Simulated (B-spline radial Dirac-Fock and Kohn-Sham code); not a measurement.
Magnetic form factor of the 5d shell of Ds⁴¹⁺

System: darmstadtium as Ds⁴¹⁺, [Xe] 4f14 5d1 (predicted ground configuration).

The computed values come from a radial finite-basis atomic code: relativistic Hartree-Fock (Dirac-Fock) wave functions, averaged over the configuration. ⟨j_K⟩ is the integral of the 5d radial density with the spherical Bessel function j_K(4πsr), s = sin θ/λ.

```
s (Å⁻¹)     ⟨j0⟩    ⟨j2⟩    ⟨j4⟩
      0   1.0000  0.0000  0.0000
   0.05   0.9942  0.0023  0.0000
    0.1   0.9770  0.0092  0.0000
   0.15   0.9489  0.0203  0.0001
    0.2   0.9106  0.0352  0.0004
   0.25   0.8633  0.0533  0.0010
    0.3   0.8082  0.0739  0.0021
   0.35   0.7468  0.0961  0.0037
    0.4   0.6807  0.1192  0.0061
   0.45   0.6115  0.1423  0.0093
    0.5   0.5408  0.1645  0.0135
    0.6   0.4014  0.2032  0.0248
    0.7   0.2735  0.2305  0.0401
    0.8   0.1653  0.2433  0.0582
    0.9   0.0816  0.2410  0.0779
      1   0.0236  0.2250  0.0972
    1.1  -0.0105  0.1983  0.1141
    1.2  -0.0242  0.1645  0.1270
    1.4  -0.0111  0.0918  0.1365
    1.6   0.0236  0.0327  0.1238
```

Radial moments of the shell: ⟨r²⟩ = 0.3150, ⟨r⁴⟩ = 0.1367, ⟨r⁶⟩ = 0.07397 in powers of bohr.
